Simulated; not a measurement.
Reactions of `BC1C[SiH]1F`.

Gas-phase electronic energies from the program, PBE0-D4/def2-TZVP geometries. CCSD(T)/CBS adds triple-zeta CCSD(T) − MP2 to the extrapolated MP2 energy (def2 sets, frozen cores). This one scheme is used for every species. One conformer a species, not always the lowest.

Q: Order these by ΔE at CCSD(T)/CBS, lowest first. (An estimate is asked.)
A. `B[C@@H]1C[Si@@H]1F` → `C[C@H]1B[Si@@H]1F`
B. `B[C@@H]1C[Si@@H]1F` → `B[Si@@H]1C[C@H]1F`
C. `B[C@@H]1C[Si@@H]1F` + H–F → `F[C@H]1C[Si@@H]1F` + BH₃
D. `B[C@@H]1C[Si@@H]1F` + HCl → `F[Si@H]1C[C@@H]1Cl` + BH₃
E. `B[C@@H]1C[Si@@H]1F` + `C#C[SiH2]O` → `BO[SiH2]C#C` + `F[SiH]1CC1`
F. `B[C@@H]1C[Si@@H]1F` → `C=C(F)B[SiH3]`
G. `B[C@@H]1C[Si@@H]1F` → `FB1CC1[SiH3]`

A: E (-82.5 kJ/mol), G (+31.1 kJ/mol), A (+77.8 kJ/mol), D (+128.5 kJ/mol), C (+169.0 kJ/mol), F (+203.6 kJ/mol), B (+280.8 kJ/mol).

Largest T1 diagnostic: 0.017, for `B[Si@@H]1C[C@H]1F`.

Wall-clock times of runs on species here: PBE0-D4/def2-TZVP vibrational analysis (8 runs), 1.2 s to 3 min each. They ran on 2 to 4 threads of various AMD EPYC, Arm Neoverse and Intel Xeon processors (where recorded). Some shared hosts; development build.
